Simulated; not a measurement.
Ds I, configuration [Rn] 5f14 6d9 7s1 (a chosen configuration; the ground configuration is not known).

Calculated with a radial shooting solver on a logarithmic mesh with Libxc functionals: Dirac Kohn-Sham, BLYP, spin-unpolarised, spherical densities, finite nucleus; open shells fill j = l - 1/2 first; Fermi nuclear charge, rms radius 6.05 fm (estimated from 0.836 A^(1/3) + 0.57 fm).

Energy parts (eV):
total: -1226244.94
kinetic: 1715193.99
electron-nucleus: -3363510.25
Hartree: 440557.08
exchange-correlation: -18485.76

Orbitals (lengths in bohr, moments of r in powers of bohr):
orbital  occ.  eigenvalue (eV)       <r^4>
1s1/2       2        -182203.8   7.020e-08
2s1/2       2        -36681.90   8.526e-06
2p1/2       2        -35725.89   4.480e-06
2p3/2       4        -25939.47  0.00001274
3s1/2       2        -9768.307   0.0003064
3p1/2       2        -9298.620   0.0002477
3p3/2       4        -6943.160   0.0005258
3d3/2       4        -6201.405   0.0003175
3d5/2       6        -5789.466   0.0003852
4s1/2       2        -2752.541    0.005782
4p1/2       2        -2523.389    0.005585
4p3/2       4        -1857.614     0.01069
4d3/2       4        -1499.091     0.01020
4d5/2       6        -1389.436     0.01195
4f5/2       6        -918.2826    0.009957
4f7/2       8        -886.2795     0.01072
5s1/2       2        -693.9411     0.08543
5p1/2       2        -592.5767     0.09390
5p3/2       4        -404.9953      0.1798
5d3/2       4        -256.9250      0.2442
5d5/2       6        -230.0883      0.2899
5f5/2       6         -57.5269      0.7252
5f7/2       8         -52.1692      0.8085
6s1/2       2        -116.7919       1.608
6p1/2       2         -81.5745       2.227
6p3/2       4         -45.0711       5.342
6d3/2       4          -7.0915       31.17
6d5/2       5          -4.6993       52.11
7s1/2       1          -7.9094       107.7
7p1/2       0          -2.2904       503.4

The highest occupied level is 6d5/2 at -4.699 eV. The density falls to 0.001 e/bohr^3 at r = 4.48 bohr. The electron density at the nucleus is 2.918e+07 e/bohr^3.

Run on one thread of a shared host, so times are rough (Intel(R) Xeon(R) Platinum 8488C): 0.23 s of CPU time, 0.25 s wall, 15 iterations on 2440 mesh points.
